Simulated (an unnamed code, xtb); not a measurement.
## Two isomers of C3H6B2N2

Structure X is `Bc1cncn1B`, a singlet and structure Y is `Bc1cn(B)cn1`, a singlet. Both are isolated molecules in the gas phase, relaxed with B3LYP/def2-SVP; the shapes shown needn't be the lowest conformers.

X (Å):

```xyz
13

C    -0.6916    0.4361    0.2717
C    -0.8798    0.7852    1.6024
C     0.5783   -0.7535    1.6732
B    -1.3749    1.0227   -0.9525
B     0.8917   -1.3548   -0.7210
N    -0.0965    0.0500    2.4540
N     0.2880   -0.5963    0.3316
H    -1.1402    0.6476   -2.0717
H    -2.1827    1.8996   -0.7726
H    -1.5610    1.5500    1.9773
H     1.3094   -1.4915    2.0076
H     1.7049   -2.1821   -0.4039
H     0.5784   -1.1504   -1.8580
```

Y (Å):

```xyz
13

C    -0.9932    0.1798   -0.5791
C    -0.5980    0.3019    0.7386
C     0.8442   -0.9467   -0.3751
B    -2.2378    0.7993   -1.2213
B     1.3628   -0.5776    2.0842
N     0.5794   -0.4109    0.9009
N    -0.0438   -0.6249   -1.2516
H    -2.9749    1.4696   -0.5386
H    -2.4857    0.6270   -2.3865
H    -1.0549    0.8343    1.5701
H     2.3609   -1.2423    2.0132
H     0.9935   -0.0488    3.0974
H     1.7290   -1.5643   -0.5395
```

Energies in hartree; the thermal terms are from GFN2-xTB frequencies at re-optimised GFN2-xTB minima (ideal gas, soft modes damped towards free rotors, one conformer each, 298.15 K, 1 atm) and include the zero-point energy:

|  | X | Y |
| --- | --- | --- |
| E, CCSD(T)/def2-SVP | −276.122743 | −276.117872 |
| E, MP2/def2-SVP | −276.037260 | −276.032214 |
| E, MP2/def2-TZVPP | −276.535143 | −276.529700 |
| zero-point energy | 0.091092 | 0.090668 |
| H(298 K) − E | 0.098895 | 0.098554 |
| G(298 K) − E | 0.060858 | 0.060421 |

Q: Correct the CCSD(T) difference for the basis set by the MP2 change, then work out ΔE, ΔE₀, ΔH and ΔG for X → Y in kcal/mol (1 Eh = 627.51 kcal/mol) and the equilibrium ratio [Y]/[X].

A: 1. Differences Y − X: CCSD(T) +0.004871, MP2 in the small set +0.005046, MP2 in the large set +0.005443 Eh.
2. ΔE = +0.004871 + (+0.005443 − (+0.005046)) = +0.005268 Eh = +3.31 kcal/mol.
3. ΔE₀ = ΔE + ΔZPE = +0.005268 + (−0.000424) Eh = +3.04 kcal/mol.
4. ΔH = ΔE + (−0.000341) Eh = +3.09 kcal/mol.
5. ΔG = ΔE + (−0.000437) Eh = +3.03 kcal/mol, so ΔS = (ΔH − ΔG)/T = +0.8 J/(mol K).
6. kT = 0.9442 mEh, so K = [Y]/[X] = exp(−ΔG/kT) = exp(−5.12) ≈ 0.006.

Structure X is favoured at this temperature. An error of 1 kcal/mol in ΔG would change K by a factor of 5.4. Mirror images and further conformers aren't counted.

As drawn, both hold the same kinds of bond in the same numbers.

Other levels gave ΔE = +2.7 (GFN2-xTB); +1.3 (HF/STO-3G, GFN2-xTB geometries); +4.5 (r2SCAN-D4/def2-SVP, GFN2-xTB geometries); +3.5 (B3LYP/def2-SVP); +2.6 (HF/def2-SVP); +3.2 (MP2/def2-SVP); +3.1 (CCSD(T)/def2-SVP) kcal/mol. The correlated steps freeze 7 core orbitals. Programs: unnamed code, xtb 6.7.1.

Wall time of the runs with 13 atoms in the input: unnamed code (10 runs), 0.16 to 12 s each. They ran on 2 threads of Intel Xeon 6975P-C (Granite Rapids). Each time covers all that its run computed. The hosts were shared with other jobs. The unnamed code was a development build.
